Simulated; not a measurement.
The input:
Input:
```yaml
crystal:
  periodic: [false, false, false]
  atoms:
    - {symbol: As, position_ang: [0.00000000, 0.00000000, 0.00000000]}
basis:
  gaussian:
    orbitals: 6-31G*
hamiltonian:
  xc: {name: wB97M-V}
total_charge: 1
magnetization: {spin_polarized: true, initial_magnetization: 2}
```

What does this run give for the number of basis functions, total energy, <S^2>?


```yaml
number_of_basis_functions: 35
total_energy: -2235.0493 Eh
"<S^2>": 2.002
```
